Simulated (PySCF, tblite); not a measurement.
Isomers of C7H7S (doublet state), one GFN2-xTB conformer each. Single-point energies are computed at B3LYP/pcH-1 (PySCF, gas phase, no added dispersion term), electronic only. GFN2-xTB treats the open shell by occupation alone, and not every SCF solution was tested for stability.

Question: Rank them by B3LYP/pcH-1 energy, lowest first (kJ/mol).
A. `[SH:1][C:2]1[CH2:3][C:4]12[CH:5]=[CH:6][CH:7]=[CH:8]2` (doublet state) with H–S1–C2–C3 150°
B. `[CH2:1]/[CH:2]=[CH:3]/[c:4]1[cH:5][cH:6][cH:7][s:8]1` (doublet state) with H–C1–C2–C3 0° and 180°, C2–C3–C4–C5 180°
C. `[CH2:1][c:2]1[cH:3][cH:4][c:5]([CH:6]=[CH2:7])[s:8]1` (doublet state) with H–C1–C2–C3 0° and 180°, C4–C5–C6–C7 -179°
D. `[CH2:1][c:2]1[cH:3][cH:4][cH:5][c:6]([SH:7])[cH:8]1` (doublet state) with H–C1–C2–C3 0° and 180°, C5–C6–S7–H 0°
E. `[SH:1][C@@H:2]1[CH2:3][C@@:4]12[C:5]=[CH:6][CH:7]=[CH:8]2` (doublet state) with H–S1–C2–C3 150°
F. `[CH:1]#[C:2][C:3]1=[CH:4][S:5][CH2:6][C@@H:7]1[CH2:8]` (doublet state) with C6–C7–C8–H -33° and 166°, C3–C4–S5–C6 -7°, C4–S5–C6–C7 17°, S5–C6–C7–C8 87°, C2–C3–C7–C6 -164°
G. `[CH:1]#[C:2][C:3]1=[C:4][S:5][CH2:6][C@@H:7]1[CH3:8]` (doublet state) with C3–C4–S5–C6 -7°, C4–S5–C6–C7 22°, S5–C6–C7–C8 91°, C2–C3–C7–C6 -156°

Answer: D (0.0), B (31.9), C (45.8), A (237.9), F (277.0), E (313.5), G (325.6).

As drawn, the lowest has an S–H bond, which the highest lacks. Neighbours under 21 kJ/mol apart ([CH2]/C=C/c1cccs1 and [CH2]c1ccc(C=C)s1; S[C@@H]1C[C@@]12[C]=CC=C2 and C#CC1=[C]SC[C@@H]1C) can change places with a better method, another conformer or zero-point energy. GFN2-xTB itself gives, in the same order: 0.0, 28.8, 41.1, 170.2, 254.0, 261.8, 276.5. Both levels put the same isomer lowest; measured from each level's own lowest isomer, the values differ by up to 67.7 kJ/mol (S[C]1CC12C=CC=C2: 170.2 against 237.9).

Q: What happens when harmonic zero-point energies from GFN2-xTB frequencies are added?

A: 
| SMILES | ZPE (kJ/mol) | electronic (kJ/mol) | with ZPE (kJ/mol) |
| --- | --- | --- | --- |
| [CH2]c1cccc(S)c1 | 288.7 | 0.0 | 0.0 |
| [CH2]/C=C/c1cccs1 | 293.6 | 31.9 | 36.7 |
| [CH2]c1ccc(C=C)s1 | 292.3 | 45.8 | 49.4 |
| S[C]1CC12C=CC=C2 | 289.8 | 237.9 | 239.0 |
| C#CC1=CSC[C@@H]1[CH2] | 286.3 | 277.0 | 274.6 |
| S[C@@H]1C[C@@]12[C]=CC=C2 | 289.3 | 313.5 | 314.0 |
| C#CC1=[C]SC[C@@H]1C | 292.4 | 325.6 | 329.3 |

The zero-point energies span 7.3 kJ/mol. The order is unchanged.

Wall-clock times with 15 atoms in the input: PySCF (7 runs), 53 s to 2 min each. They ran on one thread of various AMD EPYC and Arm Neoverse processors. The times give a sense of scale. The hosts were shared, so the times are rough.
